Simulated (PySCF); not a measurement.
# Computed spin Hamiltonian

C₆H₇O₃ (doublet state).
Structure used (GFN2-xTB), in Å, numbered top down from 1:
```
atom  x, y, z in Å
O1     2.770   -1.622    0.325
C2     2.667   -0.451    0.117
O3     1.551    0.240   -0.041
C4     0.306   -0.465    0.041
C5    -0.545   -0.181   -1.217
C6    -1.593    0.782   -0.791
C7    -1.668    0.840    0.649
O8    -1.788   -0.432    1.294
C9    -0.510    0.094    1.199
H10    3.520    0.242    0.020
H11    0.520   -1.531    0.176
H12   -0.981   -1.114   -1.595
H13    0.082    0.226   -2.014
H14   -2.189    1.363   -1.464
H15   -2.146    1.657    1.171
H16   -0.005    0.362    2.118
```

The hyperfine couplings belong to this conformer and change with its torsions.

The species is `O=CO[C@@H]1C[CH][C@H]2O[C@H]21` [radical].

Computed with UKS B3LYP, pcH-1 on C H O, non-relativistic, mean-field spin-orbit, GIAO (PySCF 2.14.0). One conformer (not necessarily the lowest) at the GFN2-xTB geometry, without solvent, vibrations or thermal averaging. Couplings are sensitive to structure, and on GFN2-xTB geometries they can be far from those on DFT ones. The SCF solution wasn't tested for stability.

| Property | Result |
| --- | --- |
| g1, g2, g3 | 2.00236, 2.00291, 2.00308 |
| g_iso | 2.00278 |
| Form of g | rhombic: the two nearest values differ by 23 % of g3 − g1 |
| ⟨S²⟩ | 0.7550 (exact 0.7500) |
| α and β electrons | 34, 33 |
| HOMO–LUMO gap, α and β orbitals | 5.51, 5.54 eV |
| Total energy | -458.44799 Eh |

Isotropic coupling and dipolar principal values T1 to T3, in G (MHz turned into gauss with g_iso; 10 G = 1 mT):

```tsv
atom	isotope	a_iso	T1	T2	T3	Mulliken spin population
O1	17O	0.0	0.0	0.0	0.1	0.00
C2	13C	0.0	-0.1	0.0	0.1	0.00
O3	17O	0.0	-0.2	0.0	0.2	0.00
C4	13C	1.6	-0.4	-0.1	0.6	0.00
C5	13C	-10.3	-0.8	0.3	0.5	-0.08
C6	13C	28.9	-27.2	-27.1	54.4	0.97
C7	13C	-12.4	-2.6	0.6	2.0	-0.09
O8	17O	-4.9	-13.5	6.6	6.9	0.09
C9	13C	7.5	-2.9	-2.6	5.5	0.07
H10	1H	0.0	-0.2	-0.2	0.4	0.00
H11	1H	0.6	-0.8	-0.5	1.3	0.00
H12	1H	43.2	-1.9	-1.1	3.0	0.05
H13	1H	28.3	-1.6	-1.4	3.0	0.03
H14	1H	-22.0	-13.2	0.0	13.2	-0.04
H15	1H	1.1	-1.6	-1.0	2.6	0.00
H16	1H	2.2	-1.6	-0.7	2.2	0.00
```

The Mulliken spin populations are largest on C6 (+0.97), O8 (+0.09), C7 (-0.09) and C5 (-0.08). C6 is the only atom above +0.15. The angles at C6 add up to 360.0°, so it is planar; its axial dipolar tensor and the negative coupling of its proton fit spin in a p orbital normal to that plane.

Axes: g3 points within 13° of the C6–C7 bond.

Under fast tumbling the dipolar parts average out, and these isotropic splittings remain: 1 × 1H (H12, I = 1/2, 2 lines) with 4.32 mT, 1 × 1H (H13, I = 1/2, 2 lines) with 2.83 mT, 1 × 1H (H14, I = 1/2, 2 lines) with 2.20 mT, 1 × 1H (H16, I = 1/2, 2 lines) with 0.22 mT, 1 × 1H (H15, I = 1/2, 2 lines) with 0.11 mT and 1 × 1H (H11, I = 1/2, 2 lines) with 0.06 mT.

The 17O coupling of O8 (-13.6 MHz) shows only in satellite lines or after enrichment, since that isotope makes up about 0.038 % of natural oxygen.

The 13C coupling of C6 (81.1 MHz) shows only in satellite lines or after enrichment, since that isotope makes up about 1.07 % of natural carbon.

Examples of negative spin density at the nucleus (bohr⁻³): C7 (-0.0310), C5 (-0.0256) and H14 (-0.0138).

Time and hardware: the PySCF run behind this (16 atoms in its input) took 70 s of wall time on one thread of Arm Neoverse V2, with a peak memory of 0.97 GiB. The host was shared with other jobs.
